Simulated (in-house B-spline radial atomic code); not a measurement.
Binding energies in neutral rutherfordium

NIST's tabulated ground configuration is [Rn] 5f14 6d2 7s2; each binding energy is the energy of the ion with one electron taken from that subshell, relaxed, less that of the parent. Method: Dirac-Hartree-Fock, average of configuration, Fermi nucleus of rms radius 5.95324 fm. Calculated with a radial B-spline atomic code at the basis-set limit. Energies include first-order Breit, QED and recoil terms.

```tsv
subshell	X-ray name	binding energy (eV)	-ε (eV)	relaxation (eV)
1s	K	156804	158070.7	122.0
2p1/2	L2	29977.5	30234.4	81.3
2p3/2	L3	22876.1	23036.6	72.1
3s	M1	8196.8	8279.0	44.6
3p1/2	M2	7735.9	7820.2	46.6
3p3/2	M3	6035.8	6095.7	41.5
4s	N1	2274.1	2307.8	23.9
4p1/2	N2	2057.3	2091.0	24.2
4p3/2	N3	1584.1	1609.6	21.5
4f5/2	N6	720	742.8	22.7
4f7/2	N7	697.4	719.2	22.3
5s	O1	551.2	565.6	11.9
5p1/2	O2	458.2	472.0	11.6
5p3/2	O3	333.8	344.4	9.9
6s	P1	86.34	90.83	4.00
6p1/2	P2	55.1	59.07	3.62
6p3/2	P3	33.79	36.44	2.58
5f5/2	-	22.98	29.10	6.30
5f7/2	-	20.08	25.86	6.02
7s	-	6.98	7.44	0.43
6d	-	4.54	5.33	0.82
```

Relaxation = -ε minus the binding energy without Breit, QED and recoil terms.

Emission lines follow as differences of binding energies, with λ = 12398.42 eV·Å / E:

| line | holes | energy (eV) | wavelength (Å) |
| --- | --- | --- | --- |
| K-L3 | 1s → 2p3/2 | 133928.1 | 0.092575 |
| K-L2 | 1s → 2p1/2 | 126826.7 | 0.097759 |
| K-M3 | 1s → 3p3/2 | 150768.4 | 0.082235 |
| L3-M1 | 2p3/2 → 3s | 14679.3 | 0.84462 |

(1) What screening constant σ does Moseley's law, E = (3/4)·13.6057 eV·(Z - σ)², need for K-L3?

Moseley's non-relativistic formula needs a falling, then negative, screening constant for heavy elements, because relativity binds the 1s electron more strongly than the formula allows.

(2) What does it cost to remove both a 1s and a 5p3/2 electron?

(3) What does it cost to remove both a 6p1/2 and a 7s electron?

(4) What does it cost to remove both a 5f7/2 and a 6p3/2 electron?

## Answers

(1) σ = -10.56.

(2) 157160 eV, which is 26.96 eV more than the two single binding energies together.

(3) 69.802 eV, which is 7.724 eV more than the two single binding energies together.

(4) 66.161 eV, which is 12.29 eV more than the two single binding energies together.

Cost: 42 timed runs behind this took 1.8 to 2.5 s of wall time each (median 2 s), on one thread (processor not recorded).
